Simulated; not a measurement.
Reactions of FH6NOSiSn (`[NH2][SnH]([F])[O][SiH3]`).

Gas-phase electronic energies from the program, PBE0-D4/def2-TZVP geometries. CBS: MP2 limit from def2 TZ/QZ plus the TZ coupled-cluster correction, frozen cores. This one scheme is used for every species, atoms too. Double bonds are as drawn, so ΔE can hold a change between cis and trans. DFT in def2-TZVPP. Open shells (•) are unrestricted, without spin–orbit coupling. Spin–orbit coupling would lower the free atoms: a little for F, O, Si; strongly for Sn. Elements past krypton have def2 core potentials. Bonds to Sn are less sure, by a few kJ/mol each and by 10 to 20 or more in all where they break to atoms, as the def2 sets lack core-valence functions. Each species was taken in one conformer, which may not be the lowest. Close contacts that the SMILES don't draw, and that count in the energies: O···B 1.68 Å in `BCO`.

| reaction | r2SCAN-D4 (eV) | PBE-D4 (eV) | PBE0-D4 (eV) | CCSD(T)/CBS(def2) (eV) |
| --- | --- | --- | --- | --- |
| `[NH2][SnH]([F])[O][SiH3]` + `B/C=C/O` → `B/C=C/O[SiH3]` + `[NH2][SnH]([OH])[F]` | 0.33 | 0.29 | 0.32 | 0.32 |
| `[NH2][SnH]([F])[O][SiH3]` → F• + 6 H• + N• + O• + Si• + Sn• | 36.43 | 36.75 | 35.92 | 37.02 |
| `[NH2][SnH]([F])[O][SiH3]` + HCl → `[NH2][SnH]([F])[Cl]` + `O[SiH3]` | -0.53 | -0.55 | -0.56 | -0.45 |
| `[NH2][SnH]([F])[O][SiH3]` + `BCO` → `BCO[SiH3]` + `[NH2][SnH]([OH])[F]` | 0.20 | 0.20 | 0.18 | 0.19 |
| `[NH2][SnH]([F])[O][SiH3]` + `CC(N)O` → `[CH3][SnH]([NH2])[F]` + `NC(O)O[SiH3]` | 0.60 | 0.55 | 0.55 | 0.68 |
| `[NH2][SnH]([F])[O][SiH3]` + `C=CCN` → `C=CCN[SiH3]` + `[NH2][SnH]([OH])[F]` | 0.49 | 0.40 | 0.45 | 0.54 |
| `[NH2][SnH]([F])[O][SiH3]` → H–F + `[NH2][Sn][O][SiH3]` | 0.28 | 0.07 | 0.20 | 0.24 |
| `[NH2][SnH]([F])[O][SiH3]` + `CCB(O)O` → `CCB(O)O[SiH3]` + `[NH2][SnH]([OH])[F]` | 0.14 | 0.13 | 0.14 | 0.16 |
| `[NH2][SnH]([F])[O][SiH3]` → NH₃ + `[F][Sn][O][SiH3]` | -0.51 | -0.69 | -0.52 | -0.47 |

Largest T1 diagnostic: 0.016, for `[F][Sn][O][SiH3]`.

Wall times of runs on species here (2 to 15 atoms): PBE-D4/def2-TZVPP single point (20 runs), 0.2 to 23 s each on 2 to 4 threads, plus one NVIDIA H100 GPU for one of the runs; PBE0-D4/def2-TZVP vibrational analysis (14 runs), 1.2 s to 4.5 min each on 2 to 4 threads. They ran on various AMD EPYC, Arm Neoverse and Intel Xeon processors (where recorded). Some hosts and some GPUs were shared, so the times are rough. The program was a development build.
